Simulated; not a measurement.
`[Br][Al]1[CH2][CH2]1` + `C=[C](Cl)[AlH][SiH3]` → `[SiH3][AlH][Al]1[CH2][CH2]1` + `C=C(Cl)Br`  (formal exchange of groups at the Al–Br bond)

Program: an electronic-structure code. Geometries: PBE0-D4/def2-TZVP. ΔE: electronic, gas phase. CCSD(T)/CBS adds triple-zeta CCSD(T) − MP2 to the extrapolated MP2 energy (def2 sets, frozen cores). DFT in def2-TZVPP. For Br outer-core shells are correlated without core-valence functions, which leaves a few kJ/mol of doubt a bond. Scalar relativity is left out up to krypton. One conformer a species, not always the lowest.

```tsv
species	ωB97M-V energy (Eh)
`[Br][Al]1[CH2][CH2]1`	-2895.04530
`C=[C](Cl)[AlH][SiH3]`	-1071.85469
`[SiH3][AlH][Al]1[CH2][CH2]1`	-855.23461
`C=C(Cl)Br`	-3111.58381
```

(1) Work out ΔE.

Largest T1 diagnostic among the species: 0.017.

## Answers

(1) ΔE = (-855.23461) + (-3111.58381) − (-2895.04530) − (-1071.85469) = 0.08157 Eh = +2.22 eV. CCSD(T)/CBS gives +2.12 eV.

From PBE to PBE0 (25 % exact exchange), in def2-TZVPP and without D4, ΔE moves by +0.20 eV. In def2-TZVPP, CCSD(T) changes the Hartree–Fock value by −0.39 eV (the triples alone add −0.07 eV) and MP2 changes it by −0.29 eV.

Wall times of runs on species here (6 to 13 atoms): PBE0-D4/def2-TZVPP single point (4 runs), 1.8 to 4.9 s each; PBE0-D4/def2-TZVP vibrational analysis (3 runs), 54 s to 3.7 min each. They ran on 2 to 4 threads of Arm Neoverse V1 or Arm Neoverse V2 (where recorded). Some hosts were shared with other jobs. The program was a development build.
